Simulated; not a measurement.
Results of a calculation; reference values are marked as such.
Species: No26+. Configuration: [Xe] 4f14 5d8.

Code: a radial shooting solver on a logarithmic mesh with Libxc functionals. Model: scalar-relativistic Kohn-Sham, XLYP, spin-polarised, spherical densities, point nucleus; open shells are filled with parallel spins first (spin-orbit coupling, left out, can overturn this in heavy ions).

Energy parts (eV):
| part | energy |
|---|---|
| total | -988854.56 |
| kinetic | 1232581.15 |
| electron-nucleus | -2513989.44 |
| Hartree | 307429.96 |
| exchange-correlation | -14876.23 |

Orbitals (lengths in bohr, moments of r in powers of bohr):
orbital  occ.  eigenvalue (eV)      <r^2>
1s up       1        -151187.7  0.0001914
1s down     1        -151187.7  0.0001914
2s up       1        -30012.79   0.002822
2s down     1        -30012.11   0.002822
2p up       3        -23950.12   0.002706
2p down     3        -23949.50   0.002706
3s up       1        -8325.343    0.01815
3s down     1        -8325.031    0.01815
3p up       3        -6682.945    0.02049
3p down     3        -6682.612    0.02049
3d up       5        -5500.175    0.01724
3d down     5        -5499.641    0.01724
4s up       1        -2730.454    0.08160
4s down     1        -2729.812    0.08160
4p up       3        -2194.814    0.09848
4p down     3        -2194.238    0.09846
4d up       5        -1742.743     0.1058
4d down     5        -1742.060     0.1057
4f up       7        -1294.288    0.09771
4f down     7        -1293.587    0.09760
5s up       1        -1119.126     0.3115
5s down     1        -1116.481     0.3110
5p up       3        -935.2685     0.3872
5p down     3        -932.2136     0.3869
5d up       5        -764.4612     0.4654
5d down     3        -761.3198     0.4656
6s up       0        -597.0854     0.9642
5f up       0        -595.9463     0.5651
6s down     0        -595.2043     0.9679
5f down     0        -592.9774     0.5667
6p up       0        -521.9520      1.186
6p down     0        -520.4714      1.191
6d up       0        -447.6274      1.442
6d down     0        -446.4613      1.449

The highest occupied level is 5d down at -761.32 eV. Spin moment in Bohr magnetons: 2. The density falls to 0.001 e/bohr^3 at r = 1.54 bohr. Summed over all electrons, <r^2> = 10.20 bohr^2, which gives a Langevin (diamagnetic) susceptibility term of -8.08 x 10^-6 cm^3/mol.

Timing: the run behind this took 0.44 s of wall time on one thread (processor not recorded).
